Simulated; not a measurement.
Ideal-gas functions of AlFH4OSi, SMILES `O[SiH2][AlH][F]` at 800 K and 1 bar, from a frequency run at PBE0-D4/def2-TZVP.

Molar mass 94.1 g/mol, point group C1 (symmetry number 1), electronic degeneracy 1, moments of inertia 62.374, 222.049, 277.265 u Å². Harmonic wavenumbers (cm⁻¹, unscaled): 50, 72, 194, 240, 339, 368, 504, 643, 727, 797, 811, 871, 923, 947, 1930, 2164, 2209, 3925.

Use S(trans) = R[1.5 ln M + 2.5 ln T − 1.1517]; rotational temperatures θ = 24.2544 K / I; S(rot) = R[ln(√π/σ · √(T³/θAθBθC)) + 1.5]; for each mode x = 1.438777 ν̃/T, S = R[x/(eˣ − 1) − ln(1 − e⁻ˣ)] and H = RT x/(eˣ − 1); 1 cm⁻¹ = 0.0119627 kJ/mol; R = 8.31446 J/(mol·K).

**Question.** By hand: the entropy, in J/(mol·K).

**Answer.** Translation 186.0. Rotation: θ = 0.3889, 0.1092, 0.0875 K, giving 123.9. Vibration, mode by mode: 28.35, 25.32, 17.11, 15.36, 12.56, 11.90, 9.41, 7.55, 6.65, 6.00, 5.88, 5.38, 4.99, 4.82, 1.19, 0.85, 0.79, 0.06, in all 164.2. Electronic 0.0. Sum 474.1 J/(mol·K).

**Question.** By hand: H − E and G − E in kJ/mol, counted from the electronic energy.

**Answer.** Zero-point energy ½ × 17714 × 0.0119627 = 106.0; thermal vibration 59.4; translation, rotation and pV give 4 RT = 26.6. H − E = 192.0 kJ/mol, and G − E = 192.0 − 800 × 474.1/1000 = -187.3 kJ/mol.

Vibration gives 35 % of the entropy, 53.7 J/(mol·K) of it from the modes under 150 cm⁻¹: soft modes count most, and the harmonic formula is weakest for them. The sum counts one conformer and one mirror image; others add a mixing term.

Wall-clock times of runs on this molecule (8 atoms): PBE0-D4/def2-TZVP relaxation, 25 s; PBE0-D4/def2-TZVP vibrational analysis, 61 s. They ran on 2 threads of Intel Xeon 6975P-C. The hosts were shared with other jobs. The program was a development build.
